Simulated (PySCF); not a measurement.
Assigning NMR signals

Geometry:
```csv
atom,x (Å),y (Å),z (Å)
Zn1,0.873,0.001,0.650
C2,0.226,-0.032,2.550
H3,0.402,-1.013,3.029
H4,-0.851,0.182,2.681
H5,0.766,0.699,3.179
C6,2.514,0.037,-0.506
H7,3.034,1.012,-0.454
H8,2.330,-0.152,-1.580
H9,3.262,-0.709,-0.184
N10,-0.294,1.828,-0.204
C11,-1.724,1.709,0.005
C12,0.267,2.874,0.637
C13,0.025,2.063,-1.601
H14,-2.261,2.653,-0.223
H15,-1.924,1.433,1.050
H16,-2.135,0.922,-0.645
H17,0.042,2.662,1.691
H18,1.360,2.897,0.518
H19,-0.139,3.874,0.377
H20,1.115,2.093,-1.730
H21,-0.364,1.242,-2.220
H22,-0.408,3.015,-1.970
N23,-0.277,-1.832,-0.222
C24,-1.523,-2.070,0.484
C25,-0.486,-1.721,-1.652
C26,0.694,-2.871,0.083
H27,-1.991,-3.030,0.183
H28,-2.235,-1.259,0.278
H29,-1.337,-2.088,1.566
H30,-1.227,-0.936,-1.864
H31,0.457,-1.449,-2.145
H32,-0.859,-2.668,-2.096
H33,1.637,-2.662,-0.441
H34,0.897,-2.880,1.163
H35,0.330,-3.875,-0.218
```

Theory: PBE0-D3(BJ)/def2-SVP structure, NMR shieldings at B3LYP/pcSseg-1 (pcSseg-2 on Zn)/GIAO, in PySCF 2.14 (one computed conformer, no relativistic terms, gas phase, fast rotation and ring inversion assumed for equivalent nuclei).

Referencing at the same level of theory: ¹³C (179.24 ppm), ¹H (31.38 ppm) against TMS.

Task: Assign these signals to the numbered atoms. ¹³C{¹H} NMR (computed): δ 47.9, -18.6.

Result: 
```tsv
δ (ppm)	atoms	environment	reason
47.9	C11/C12/C13/C24/C25/C26	carbon bonded to N, 3 H	–
-18.6	C2/C6	carbon bonded to Zn, 3 H	–
```

Task: Assign these signals to the numbered atoms. ¹H NMR (500 MHz, computed): δ 2.14 (s, 18H), -1.03 (s, 6H).

Result: 
2.14 → H14/H15/H16/H17/H18/H19/H20/H21/H22/H27/H28/H29/H30/H31/H32/H33/H34/H35, hydrogen on a carbon bonded to N
-1.03 → H3/H4/H5/H7/H8/H9, hydrogen on a carbon bonded to Zn

Shifts are as computed, not scaled to solution data. Of 1313 compounds with measured shifts, 239 miss one by over three times the rms of a fit or turn the order of signals round; such compounds aren't used in these exercises. Multiplicities follow the n + 1 count of equivalent neighbours, as no J values were calculated; m marks all less simple cases, F and P coupling included.

Run time: the B3LYP/pcSseg-1 Zn:pcSseg-2 NMR shielding run behind this (35 atoms in its input) took 2.2 min on 2 threads of Intel Xeon Platinum 8259CL, with a peak memory of 3.3 GiB. The host was shared, so the time is rough.
